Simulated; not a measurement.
Values are calculated unless marked as measured or tabulated.
Ra27+, 61 electrons, occupied as [Kr] 4d10 4f14 5s1.

Code: a radial shooting solver on a logarithmic mesh with Libxc functionals. Model: Dirac Kohn-Sham, BLYP, spin-unpolarised, spherical densities, finite nucleus; Fermi nuclear charge, rms radius 5.7211 fm.

Energy parts (eV):
total: -672825.49
kinetic: 806210.01
electron-nucleus: -1675254.63
Hartree: 207523.45
exchange-correlation: -11304.31

Orbitals (lengths in bohr, moments of r in powers of bohr; r(max) is where P^2 peaks):
orbital  occ.  eigenvalue (eV)      <r>      <r^2>  <1/r>    r(max)  small-component weight
1s1/2       2        -104659.9  0.01457  0.0002964  113.4  0.008784                1.15e-01
2s1/2       2        -19814.35  0.06044   0.004396  28.43   0.05189                2.68e-02
2p1/2       2        -19123.79  0.04918   0.003052  28.40   0.03741                2.70e-02
2p3/2       4        -16045.08  0.05886   0.004222  21.66   0.04584                2.32e-02
3s1/2       2        -5445.953   0.1570    0.02836  10.40    0.1461                9.17e-03
3p1/2       2        -5129.306   0.1478    0.02556  10.32    0.1355                9.13e-03
3p3/2       4        -4426.496   0.1652    0.03173  8.540    0.1523                8.03e-03
3d3/2       4        -3912.104   0.1428    0.02392  8.445    0.1175                7.92e-03
3d5/2       6        -3765.949   0.1480    0.02557  8.070    0.1220                7.63e-03
4s1/2       2        -1852.660   0.3411     0.1314  4.479    0.3252                3.31e-03
4p1/2       2        -1710.837   0.3398     0.1314  4.376    0.3214                3.22e-03
4p3/2       4        -1528.279   0.3737     0.1584  3.770    0.3540                2.80e-03
4d3/2       4        -1298.229   0.3706     0.1579  3.598    0.3419                2.61e-03
4d5/2       6        -1263.686   0.3806     0.1663  3.470    0.3514                2.51e-03
4f5/2       6        -962.1827   0.3683     0.1577  3.215    0.3003                2.20e-03
4f7/2       8        -953.2372   0.3730     0.1615  3.168    0.3043                2.16e-03
5s1/2       1        -865.8564   0.6658     0.4937  2.170    0.6544                1.27e-03
5p1/2       0        -806.7842   0.6820     0.5198  2.093    0.6683                1.21e-03
5p3/2       0        -751.2734   0.7326     0.5994  1.891    0.7227                1.10e-03
5d3/2       0        -657.4008   0.7690     0.6648  1.766    0.7547                9.93e-04
5d5/2       0        -646.9152   0.7828     0.6888  1.725    0.7700                9.70e-04
6s1/2       0        -514.8406    1.111      1.370  1.285     1.151                6.60e-04

The highest occupied level is 5s1/2 at -865.86 eV. Summed over all electrons, <r^2> = 6.037 bohr^2, which gives a Langevin (diamagnetic) susceptibility term of -4.78 x 10^-6 cm^3/mol. For comparison, the ionisation energy in NIST's Atomic Spectra Database is 900 eV (theoretical). In exact Kohn-Sham theory the highest level is minus the ionisation energy, but local and semilocal functionals leave it too shallow, through self-interaction and a potential that decays too fast; potentials with the right tail come closer.

Run on one thread of a shared host, so times are rough (Arm Neoverse V2): 0.12 s of CPU time, 0.12 s wall, 14 iterations on 2189 mesh points.

Beside tabulated values, note that spin-unpolarised runs miss the spin-polarisation part of the exchange energy of open shells.
